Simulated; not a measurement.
Caution: the highest occupied level lies above zero: the isolated polyanion is unbound against loss of an electron, or held by its Coulomb barrier alone, so the level follows the basis.  By single points with PBE0-D3(BJ)/def2-SVP this is an excited spin state. This state lies 2.91 eV above the relaxed state of multiplicity 1. def2 core potentials replace the inner electrons of W. The geometry has C4v symmetry (within 0.05 Å) and had no frequency check at the DFT level, so a distortion to lower symmetry isn't ruled out.

# O32W10 (charge -4) (charge -4, multiplicity 3)

Calculation: PBE0-D3(BJ)/def2-SVP // PBE-D3(BJ)/def2-SVP.

The highest occupied spin orbital is 5.24 eV, the total energy is -3075.9042 Ha and the cost comes out as very roughly 70 core-minutes.

```xyz
42

W      2.3904     0.0015     1.9120
W     -2.3905    -0.0020     1.9109
W     -0.0019     2.3903     1.9117
W      0.0018    -2.3908     1.9108
W     -0.0007    -0.0008     4.4419
O      4.1051     0.0030     2.1967
O     -4.1052    -0.0036     2.1960
O     -0.0033     4.1048     2.1971
O      0.0031    -4.1054     2.1959
O     -0.0008    -0.0010     6.1936
O     -0.0002    -0.0004     1.7943
O      1.8696     1.8696     1.9224
O      1.8696    -1.8701     1.9217
O     -1.8700     1.8694     1.9221
O     -1.8698    -1.8701     1.9217
O      1.8285    -0.0027     3.8397
O     -1.8290     0.0017     3.8398
O      0.0021     1.8280     3.8400
O     -0.0023    -1.8291     3.8395
W      2.3662     0.0009    -1.9357
W     -2.3659    -0.0003    -1.9367
W     -0.0007     2.3666    -1.9360
W      0.0008    -2.3660    -1.9370
W      0.0006     0.0008    -4.3443
O      4.0876     0.0019    -2.1807
O     -4.0874    -0.0012    -2.1821
O     -0.0014     4.0881    -2.1810
O      0.0015    -4.0874    -2.1826
O      0.0009     0.0012    -6.0958
O      0.0000     0.0003    -1.9349
O      1.8742     1.8741    -1.9178
O      1.8739    -1.8741    -1.9185
O     -1.8739     1.8747    -1.9184
O     -1.8741    -1.8736    -1.9191
O      1.8697    -0.0013    -3.8516
O     -1.8689     0.0025    -3.8522
O      0.0023     1.8700    -3.8516
O     -0.0015    -1.8688    -3.8523
O      2.3491    -0.0010     0.0056
O     -2.3493     0.0009     0.0048
O      0.0010     2.3495     0.0055
O     -0.0014    -2.3498     0.0047
```
Charge -4, spin multiplicity 3.
